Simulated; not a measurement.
The numbers below are computed, except where a source is named.
Minus the highest occupied eigenvalue as an estimate of the ionisation energy, Cf60+ to Cf79+. The LB94 potential has the -1/r tail that LDA and GGA lack but no energy functional. Level of theory: Dirac Kohn-Sham, LB94 model potential, spin-unpolarised, spherical densities, finite nucleus; open shells fill j = l - 1/2 first; Fermi nuclear charge, rms radius 5.84 fm (estimated from 0.836 A^(1/3) + 0.57 fm) (a radial shooting solver on a logarithmic mesh with Libxc functionals).

Cf60+: configuration [Kr] 4d2; HOMO 4d3/2; -e(HOMO) (eV) 3916.4; <r> (bohr) 0.274; IE, NIST (eV) 3915; kind theory
Cf61+: configuration [Kr] 4d1; HOMO 4d3/2; -e(HOMO) (eV) 4002.2; <r> (bohr) 0.273; IE, NIST (eV) 3998; kind theory
Cf62+: configuration [Kr]; HOMO 4p3/2; -e(HOMO) (eV) 4336.3; <r> (bohr) 0.286; IE, NIST (eV) 4329; kind theory
Cf63+: configuration [Ar] 3d10 4s2 4p5; HOMO 4p3/2; -e(HOMO) (eV) 4419.2; <r> (bohr) 0.284; IE, NIST (eV) 4407; kind theory
Cf64+: configuration [Ar] 3d10 4s2 4p4; HOMO 4p3/2; -e(HOMO) (eV) 4502.7; <r> (bohr) 0.283; IE, NIST (eV) 4494; kind theory
Cf65+: configuration [Ar] 3d10 4s2 4p3; HOMO 4p3/2; -e(HOMO) (eV) 4586.8; <r> (bohr) 0.282; IE, NIST (eV) 4570; kind theory
Cf66+: configuration [Ar] 3d10 4s2 4p2; HOMO 4p1/2; -e(HOMO) (eV) 5128.4; <r> (bohr) 0.254; IE, NIST (eV) 5100; kind theory
Cf67+: configuration [Ar] 3d10 4s2 4p1; HOMO 4p1/2; -e(HOMO) (eV) 5221.9; <r> (bohr) 0.253; IE, NIST (eV) 5190; kind theory
Cf68+: configuration [Ar] 3d10 4s2; HOMO 4s1/2; -e(HOMO) (eV) 5473.7; <r> (bohr) 0.258; IE, NIST (eV) 5430; kind theory
Cf69+: configuration [Ar] 3d10 4s1; HOMO 4s1/2; -e(HOMO) (eV) 5566.9; <r> (bohr) 0.257; IE, NIST (eV) 5520; kind theory
Cf70+: configuration [Ar] 3d10; HOMO 3d5/2; -e(HOMO) (eV) 8699.4; <r> (bohr) 0.126; IE, NIST (eV) 8730; kind theory
Cf71+: configuration [Ar] 3d9; HOMO 3d5/2; -e(HOMO) (eV) 8884.7; <r> (bohr) 0.125; IE, NIST (eV) 8900; kind theory
Cf72+: configuration [Ar] 3d8; HOMO 3d5/2; -e(HOMO) (eV) 9071.5; <r> (bohr) 0.124; IE, NIST (eV) 9090; kind theory
Cf73+: configuration [Ar] 3d7; HOMO 3d5/2; -e(HOMO) (eV) 9259.9; <r> (bohr) 0.124; IE, NIST (eV) 9290; kind theory
Cf74+: configuration [Ar] 3d6; HOMO 3d5/2; -e(HOMO) (eV) 9449.6; <r> (bohr) 0.123; IE, NIST (eV) 9480; kind theory
Cf75+: configuration [Ar] 3d5; HOMO 3d5/2; -e(HOMO) (eV) 9640.9; <r> (bohr) 0.122; IE, NIST (eV) 9660; kind theory
Cf76+: configuration [Ar] 3d4; HOMO 3d3/2; -e(HOMO) (eV) 10116.7; <r> (bohr) 0.116; IE, NIST (eV) 10140; kind theory
Cf77+: configuration [Ar] 3d3; HOMO 3d3/2; -e(HOMO) (eV) 10318.7; <r> (bohr) 0.116; IE, NIST (eV) 10330; kind theory
Cf78+: configuration [Ar] 3d2; HOMO 3d3/2; -e(HOMO) (eV) 10522.1; <r> (bohr) 0.115; IE, NIST (eV) 10550; kind theory
Cf79+: configuration [Ar] 3d1; HOMO 3d3/2; -e(HOMO) (eV) 10727.0; <r> (bohr) 0.114; IE, NIST (eV) 10740; kind theory

Reference values: NIST Atomic Spectra Database (exp. = measured, semi-emp. = semi-empirical, theory = theoretical value adopted there). Spin polarisation and multiplet splitting are left out.

Beside tabulated values, note that spin-unpolarised runs miss the spin-polarisation part of the exchange energy of open shells.

Run times: 20 timed runs behind this took 0.09 to 0.13 s of wall time each (median 0.1 s), on one thread (processor not recorded).
